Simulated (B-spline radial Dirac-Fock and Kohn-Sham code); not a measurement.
**Core and valence levels of Cf³⁰⁺**

System: Cf³⁰⁺ in the configuration [Xe] 4f14; nuclear rms radius 5.8435 fm (A = 251).

Method: multi-electron Dirac-Fock with separately optimised hole states, Breit and Lamb-shift corrections added in first order. Computed with a radial finite-basis atomic code. The model has no electron correlation. Energies are counted from the vacuum level.

All terms are in eV, carry their sign (relaxation lowers the binding energy) and add up to the binding energy; ⟨r⟩ is the mean radius of the orbital in the initial state.

```
subshell  −ε (Koopmans)  relaxation    Gaunt  retardation      QED  binding energy  ⟨r⟩ (bohr)
      1s       136847.1      -95.22  -665.82        65.03  -321.65        135829.4       0.012
      2s        27096.3      -51.04   -84.19         6.75   -55.55         26912.3       0.051
   2p1/2        26193.0      -57.29  -140.46        12.57    -6.17         26001.6       0.041
   2p3/2        20920.6      -49.93   -85.90        21.16    -7.66         20798.3       0.052
      3s         7698.4      -23.81   -17.56         1.49   -13.05          7645.5       0.133
   3p1/2         7286.9      -25.49   -28.83         2.11    -1.85          7232.8       0.125
   3p3/2         6037.5      -21.68   -17.22         4.46    -2.12          6000.9       0.144
   3d3/2         5400.4      -25.38   -13.05         1.35     0.86               ?       0.124
   3d5/2         5158.1      -24.16    -9.34         1.47     0.28          5126.4       0.130
      4s         2682.6       -6.45    -4.58         0.42    -3.59          2668.4       0.287
   4p1/2         2491.4       -6.69    -7.41         0.55    -0.43          2477.5       0.284
   4p3/2         2146.9       -5.10    -4.15         1.18    -0.52          2138.3       0.320
   4d3/2         1844.5       -5.56    -2.67         0.26     0.26          1836.8       0.314
   4d5/2         1781.7       -5.12    -1.74         0.30     0.11          1775.3       0.324
   4f5/2         1387.7       -6.09    -0.50        -0.03     0.26          1381.4       0.305
   4f7/2         1370.5       -5.83    -0.06        -0.02     0.20          1364.7       0.310
      5s         1198.9       -0.77    -1.45         0.14    -1.09          1195.7       0.560
   5p1/2         1109.8       -0.82    -2.20         0.16    -0.12          1106.9       0.570
   5p3/2         1005.1       -0.59    -1.27         0.38    -0.15          1003.5       0.626
```

Task: Which binding energy belongs in the row of 3d3/2?

Result: 5364.1 eV, the sum of the terms in that row (to rounding).

For the deepest level, K (1s), the Breit terms make up -0.442 % of the binding energy, QED -0.237 % and orbital relaxation -0.070 %.

Spin-orbit splittings: 2p 5203.3 eV, 3p 1231.9 eV, 3d 237.8 eV, 4p 339.1 eV, 4d 61.54 eV, 4f 16.61 eV, 5p 103.4 eV.

Going to the tabulated ground configuration of the next ion removes an electron from O3 (5p3/2), computed at 1003.5 eV. NIST lists 1010 ± 50 eV as the ionisation energy of this species (theoretical), +6.54 eV from the computed value, within the stated uncertainty.
